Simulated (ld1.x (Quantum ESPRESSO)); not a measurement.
# Pseudopotential generation for Sc: PAW, PBEsol, scalar-relativistic.

ld1.x (Quantum ESPRESSO) 7.5 input, shortened:

```
&input
   title='Sc', zed=21., rel=1, dft='PBESOL', iswitch=3,
   config='[Ar] 3d1 4s1 4p0'
 /
 &inputp
   pseudotype=3, lpaw=.true., tm=.true., lloc=-1, rcloc=1.25,
   nlcc=.true., new_core_ps=.true., rcore=1.30,
   which_augfun='PSQ', rmatch_augfun_nc=.true.
 /
6
3S  1  0   2.00   0.00  1.45  1.55  0.0
4S  2  0   1.00   0.00  1.45  1.55  0.0
3P  2  1   6.00   0.00  1.55  1.60  0.0
4P  3  1   0.00   0.00  1.55  1.60  0.0
3D  3  2   1.00   0.00  1.25  1.75  0.0
3D  3  2   0.00   0.40  1.25  1.75  0.0
 &test
   configts(1)='3s2 3p6 3d1 4s1 4p0'
 /
```

What the tests gave:

```json
{"Largest excitation error": "-18 meV (all-electron minus pseudo) for 3s1 3p6 3d1 4s2 4p0, out of 7 test configurations", "Lowest eigenvalue of the overlap operator": "-18.29 (s channel); it is negative, so in a basis up to 400 Ry S is not positive definite and the file is unfit for use", "Density cutoff estimated by the generator": "254 Ry"}
```

The ghost test of this file was not conclusive. Its overlap operator is not positive definite in a basis up to 400 Ry (lowest eigenvalue s -18.29), so the file is unfit for use: the generalised eigenproblem breaks down once the basis is large enough, and its test numbers describe a broken file.

Generation and tests took about 3.3 s on one core of a shared server CPU.
